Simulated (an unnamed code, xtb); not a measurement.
Two conformers of C2HOSe

We compare I, `O=C=[C][SeH]`, a doublet, with II, `O=C=[C][SeH]`, a doublet. Both are isolated molecules in the gas phase, relaxed with BLYP-D3(BJ)/def2-SVP.

I (Å):

```xyz
5

C    -1.7242    1.9792    0.7796
C    -0.5539    2.4636    0.4502
O    -2.8496    1.6211    0.9332
Se    1.1103    2.3632    1.1761
H     1.8194    3.2035    0.1496
```

II (Å):

```yaml
atoms:
  - { symbol: C, position_ang: [0.8279, -1.1165, -0.7441] }
  - { symbol: C, position_ang: [0.0811, -0.3803, 0.0235] }
  - { symbol: O, position_ang: [1.5208, -1.8774, -1.3458] }
  - { symbol: Se, position_ang: [-0.8797, 1.1296, 0.2127] }
  - { symbol: H, position_ang: [-0.7096, 1.7944, -1.1432] }
```

Energies in hartree; the thermal terms are from BLYP-D3(BJ)/def2-SVP harmonic frequencies (ideal gas, rigid rotor, one conformer each, 298.15 K, 1 atm) and include the zero-point energy:

```
                               I            II
E, CCSD(T)/def2-SVP  −2551.202554  −2551.199585
    E, MP2/def2-SVP  −2551.160184  −2551.157017
  E, MP2/def2-TZVPP  −2551.772112  −2551.768585
  zero-point energy      0.019243      0.018755
       H(298 K) − E      0.024896      0.024582
       G(298 K) − E     −0.009880     −0.010634
```

Problem. Correct the CCSD(T) difference for the basis set by the MP2 change, then work out ΔE, ΔE₀, ΔH and ΔG for I → II in kcal/mol (1 Eh = 627.51 kcal/mol) and the equilibrium ratio [II]/[I].

Solution. 1. Differences II − I: CCSD(T) +0.002969, MP2 in the small set +0.003167, MP2 in the large set +0.003527 Eh.
2. ΔE = +0.002969 + (+0.003527 − (+0.003167)) = +0.003329 Eh = +2.09 kcal/mol.
3. ΔE₀ = ΔE + ΔZPE = +0.003329 + (−0.000488) Eh = +1.78 kcal/mol.
4. ΔH = ΔE + (−0.000314) Eh = +1.89 kcal/mol.
5. ΔG = ΔE + (−0.000754) Eh = +1.62 kcal/mol, so ΔS = (ΔH − ΔG)/T = +3.9 J/(mol K).
6. kT = 0.9442 mEh, so K = [II]/[I] = exp(−ΔG/kT) = exp(−2.73) ≈ 0.065.

Structure I is favoured at this temperature. An error of 1 kcal/mol in ΔG would change K by a factor of 5.4. Mirror images and further conformers aren't counted.

Other levels gave ΔE = +1.2 (BLYP-D3(BJ)/def2-SVP); +0.8 (HF/def2-SVP); +2.0 (MP2/def2-SVP); +1.9 (CCSD(T)/def2-SVP) kcal/mol. Open shells are spin-unrestricted. The correlated steps freeze 12 core orbitals; the filled d shell of Se is correlated, in a basis made for valence electrons. Programs: unnamed code.
